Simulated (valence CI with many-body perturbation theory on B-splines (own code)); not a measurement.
# Ac48+: calculated level list

Calculated by configuration interaction combined with many-body perturbation theory (CI+MBPT): five valence electrons over a frozen Dirac-Fock core [Kr], a basis of 7 s, 7 p, 8 d, 6 f, 4 g, 1 h functions for each j, with the one-electron correlation potential Σ1 (screened to all orders), the two-electron term Σ2, the three-electron term Σ3, Breit, model QED; selected single and double excitations, second order for the rest, scaled by the run's own slope (own B-spline code, finite nucleus).

No measured spectrum was set against this ion. As an estimate, large intervals hold to a few tenths of a per cent, small ones and those within an open d or f shell to about a per cent. Among the levels kept, up to 390 cm⁻¹ of a level comes from second order outside the variational space, and about a tenth of that is noise between levels of different J, which matters for small intervals. Only levels of the ground parity were solved; by the run's estimate the other parity begins above the list, which can be wrong where configurations are misplaced.

Levels 1 to 33 of 33, with energies above the lowest level, (4d3/2^4 4d5/2) J=5/2. "Leading %" is the weight of the configuration and term that name the level; weights of strongly mixed levels are sums over their largest components and can fall short, so below about 35 % the name and the second component can differ from the true leading terms, or belong to a minority configuration. In the jj column 3d3/2^4 stands for four electrons in 3d with j = 3/2. Lifetimes count E1, E2, E3, M1 and M2 decay at the calculated energies, and are blank where another channel may lead or the interval is too uncertain; long ones can be off by a factor of two.

| No. | Configuration | Term | J | E (cm⁻¹) | Leading % | g | Leading jj | Lifetime |
| --- | --- | --- | --- | --- | --- | --- | --- | --- |
| 1 | 4d5 | 2D | 5/2 | 0 | 26 | 1.254 | 4d3/2^4 4d5/2 (98 %) |  |
| 2 | 4d5 | 6S | 5/2 | 332610 | 32 | 1.332 | 4d3/2^3 4d5/2^2 (97 %) | 872 ns |
| 3 | 4d5 | 4G | 7/2 | 379650 | 30 | 1.170 | 4d3/2^3 4d5/2^2 (99 %) | 1.88 μs |
| 4 | 4d5 | 4D | 3/2 | 386330 | 38 | 1.135 | 4d3/2^3 4d5/2^2 (99 %) | 882 ns |
| 5 | 4d5 | 2H | 11/2 | 389590 | 46 | 1.097 | 4d3/2^3 4d5/2^2 (99 %) |  |
| 6 | 4d5 | 2G | 9/2 | 409050 | 35 | 1.132 | 4d3/2^3 4d5/2^2 (98 %) | 1.45 ms |
| 7 | 4d5 | 2D | 5/2 | 423700 | 37 | 1.125 | 4d3/2^3 4d5/2^2 (97 %) | 48.7 μs |
| 8 | 4d5 | 4P | 1/2 | 439460 | 36 | 1.744 | 4d3/2^3 4d5/2^2 (96 %) | 240 μs |
| 9 | 4d5 | 2F | 7/2 | 440280 | 40 | 1.064 | 4d3/2^3 4d5/2^2 (99 %) | 40.5 μs |
| 10 | 4d5 | 2D | 3/2 | 512650 | 64 | 0.803 | 4d3/2^3 4d5/2^2 (96 %) | 11.3 μs |
| 11 | 4d5 | 6S | 5/2 | 707210 | 38 | 1.333 | 4d3/2^2 4d5/2^3 (96 %) | 442 ns |
| 12 | 4d5 | 4D | 7/2 | 744100 | 52 | 1.212 | 4d3/2^2 4d5/2^3 (99 %) | 772 ns |
| 13 | 4d5 | 4G | 11/2 | 750070 | 51 | 1.095 | 4d3/2^2 4d5/2^3 (99 %) | 1.15 μs |
| 14 | 4d5 | 4G | 9/2 | 756030 | 64 | 1.145 | 4d3/2^2 4d5/2^3 (98 %) | 1.15 μs |
| 15 | 4d5 | 4D | 1/2 | 771560 | 79 | 0.431 | 4d3/2^2 4d5/2^3 (99 %) | 616 ns |
| 16 | 4d5 | 2I | 13/2 | 774400 | 100 | 1.070 | 4d3/2^2 4d5/2^3 (100 %) |  |
| 17 | 4d5 | 4P | 3/2 | 780120 | 54 | 1.163 | 4d3/2^2 4d5/2^3 (98 %) | 464 ns |
| 18 | 4d5 | 2F | 5/2 | 783410 | 42 | 1.020 | 4d3/2^2 4d5/2^3 (98 %) | 822 ns |
| 19 | 4d5 | 2H | 9/2 | 808410 | 52 | 1.105 | 4d3/2^2 4d5/2^3 (100 %) | 723 ns |
| 20 | 4d5 | 2G | 7/2 | 816540 | 61 | 0.985 | 4d3/2^2 4d5/2^3 (99 %) | 2.31 μs |
| 21 | 4d5 | 4F | 5/2 | 822240 | 65 | 1.053 | 4d3/2^2 4d5/2^3 (99 %) | 672 ns |
| 22 | 4d5 | 2D | 3/2 | 823020 | 82 | 0.865 | 4d3/2^2 4d5/2^3 (96 %) | 1.74 μs |
| 23 | 4d5 | 4P | 1/2 | 848050 | 48 | 1.747 | 4d3/2^2 4d5/2^3 (93 %) | 939 ns |
| 24 | 4d5 | 2G | 7/2 | 851750 | 48 | 1.031 | 4d3/2^2 4d5/2^3 (98 %) | 1.35 μs |
| 25 | 4d5 | 2G | 9/2 | 885830 | 80 | 1.104 | 4d3/2^2 4d5/2^3 (99 %) | 2.47 μs |
| 26 | 4d5 | 2P | 3/2 | 941000 | 74 | 1.182 | 4d3/2^2 4d5/2^3 (98 %) | 2.37 μs |
| 27 | 4d5 | 2D | 5/2 | 960130 | 81 | 1.179 | 4d3/2^2 4d5/2^3 (97 %) | 1.45 μs |
| 28 | 4d5 | 4P | 5/2 | 1127000 | 34 | 1.254 | 4d3/2 4d5/2^4 (98 %) | 298 ns |
| 29 | 4d5 | 2F | 7/2 | 1165600 | 28 | 1.184 | 4d3/2 4d5/2^4 (99 %) | 432 ns |
| 30 | 4d5 | 4D | 3/2 | 1175700 | 32 | 1.015 | 4d3/2 4d5/2^4 (99 %) | 349 ns |
| 31 | 4d5 | 2H | 11/2 | 1176200 | 54 | 1.075 | 4d3/2 4d5/2^4 (99 %) | 557 ns |
| 32 | 4d5 | 2G | 9/2 | 1200300 | 50 | 1.118 | 4d3/2 4d5/2^4 (98 %) | 607 ns |
| 33 | 4d5 | 2D | 5/2 | 1217700 | 57 | 1.110 | 4d3/2 4d5/2^4 (97 %) | 554 ns |

The ionisation energy to 4d4 3P_0 of the next ion comes out as 2641.4 eV (NIST: 2639 ± 4 eV (theoretical)). All 33 levels together are meant to be complete up to 1223200 cm⁻¹.

Time and hardware: the run behind this took 97 s of wall time on one thread of Arm Neoverse V2. The host was shared with other jobs.
